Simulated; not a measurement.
The numbers below are computed, except where a source is named.
Cn I, 112 electrons, occupied as [Rn] 5f14 6d10 7s2 (a chosen configuration; the ground configuration is not known).

Level of theory: scalar-relativistic Kohn-Sham, LDA (Slater exchange, VWN5 correlation), spin-polarised, spherical densities, point nucleus (a radial shooting solver on a logarithmic mesh with Libxc functionals).

Energy parts (eV):
total: -1280220.55
kinetic: 1728079.44
electron-nucleus: -3445460.39
Hartree: 455191.88
exchange-correlation: -18031.48

Orbitals (lengths in bohr, moments of r in powers of bohr; <r^-3> diverges for s and p1/2):
orbital  occ.  eigenvalue (eV)  <r^-3>       <r>
1s          2        -193652.5       -  0.009719
2s          2        -39436.82       -   0.04091
2p          6        -29373.45  116400   0.04157
3s          2        -10554.22       -    0.1070
3p          6        -7876.628   30650    0.1173
3d         10        -6302.445    2679    0.1083
4s          2        -3007.360       -    0.2285
4p          6        -2143.760    8896    0.2579
4d         10        -1545.293   733.1    0.2664
4f         14        -989.1063   172.1    0.2529
5s          2        -776.6099       -    0.4508
5p          6        -489.2658    2552    0.5247
5d         10        -271.4557   185.2    0.5923
6s          2        -137.9469       -    0.9219
5f         14         -72.5382   31.42    0.7099
6p          6         -61.3814   506.0     1.166
7s          2          -9.7261       -     2.437
6d         10          -8.2609   19.51     1.754
7p          0          -0.9369   20.88     4.571

The highest occupied level is 6d at -8.261 eV. The density falls to 0.001 e/bohr^3 at r = 4.29 bohr. Summed over all electrons, <r^2> = 77.91 bohr^2, which gives a Langevin (diamagnetic) susceptibility term of -61.7 x 10^-6 cm^3/mol.

Run time: the calculation behind this took 0.58 s of wall time on one thread (processor not recorded).
